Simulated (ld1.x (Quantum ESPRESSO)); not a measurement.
# Ni: ultrasoft pseudisation with BP86, scalar-relativistic reference atom.

Input for ld1.x (Quantum ESPRESSO) 7.5:

```
&input
   title='Ni', zed=28., rel=1, dft='BP', iswitch=3,
   config='[Ar] 3d8 4s2 4p0',
   nld=3, rlderiv=1.70, eminld=-10.0, emaxld=5.0, deld=0.04
 /
 &inputp
   pseudotype=3, tm=.true., lloc=-2, rcloc=1.20,
   nlcc=.true., rcore=0.95,
   which_augfun='PSQ', rmatch_augfun=0.80,
   file_pseudopw='Ni.UPF', file_wfcaegen='ae.wfc', file_wfcncgen='nc.wfc', file_beta='beta', file_chi='chi', file_wfcusgen='us.wfc'
 /
6
3S  1  0   2.00   0.00  1.00  1.40  0.0
4S  2  0   2.00   0.00  1.00  1.40  0.0
3P  2  1   6.00   0.00  1.30  1.50  0.0
4P  3  1   0.00   0.00  1.30  1.50  0.0
3D  3  2   8.00   0.00  1.20  1.55  0.0
3D  3  2   0.00   0.50  1.20  1.55  0.0
 &test
   configts(1)='3s2 3p6 3d8 4s2 4p0'
 /
```

Command:

```bash
ld1.x < Ni.in > Ni.out
```

Output (shortened: banner, matrices, multipoles, cross overlaps and the repeated all-electron block are left out):

```
[... start of the log left out ...]
     s(3D/3D) =  1.000000  <r> =   1.0116  <r2> =    1.3907  r(max) =   0.6331
     s(4S/4S) =  1.000000  <r> =   2.7910  <r2> =    9.1006  r(max) =   2.2374
     s(4P/4P) =  1.000000  <r> =   4.2530  <r2> =   22.1099  r(max) =   3.1355

     ------------------------ End of All-electron run ------------------------

     --------------------- Generating US pseudopotential ---------------------

      Generating local potential from pseudized AE potential:
      Matching radius rcloc =   1.2000
      Enforcing V''(0)=0 (lloc=-2)

      Local pseudo, rcloc= 1.213 Estimated cut-off energy=    21.67 Ry

      Computing core charge for nlcc:

       r > 0.96 : true rho core
       r < 0.96 : rho core = a sin(br)/r    a=   0.01  b=   3.07

      Integrated core pseudo-charge :   0.00
      Wfc-us  3S rcutus= 1.409  Estimated cut-off energy=    28.15 Ry
      Wfc-us  4S rcutus= 1.409  Estimated cut-off energy=    58.11 Ry
      Wfc-us  3P rcutus= 1.519  Estimated cut-off energy=    37.46 Ry
      Wfc-us  4P rcutus= 1.519  Estimated cut-off energy=    71.08 Ry
      Wfc-us  3D rcutus= 1.557  Estimated cut-off energy=    48.19 Ry
      Wfc-us  3D rcutus= 1.557  Estimated cut-off energy=    77.23 Ry

     Q pseudized with Bessel functions
     Expected ecutrho=     605.0015 due to l1=  2   l2=  2

 %%%%%%%%%%%%%%%%%%%%%%%%%%%%%%%%%%%%%%%%%%%%%%%%%%%%%%%%%%%%%%%%%%%%%%%%%%%%%%
     Error in routine chargeps (1):
     negative rho
 %%%%%%%%%%%%%%%%%%%%%%%%%%%%%%%%%%%%%%%%%%%%%%%%%%%%%%%%%%%%%%%%%%%%%%%%%%%%%%

     stopping ...
```

The run stopped because the spherical valence density built from the smooth waves and the augmentation charge turned negative at some radius.

The run took about 0.68 s on one core of a shared server CPU.
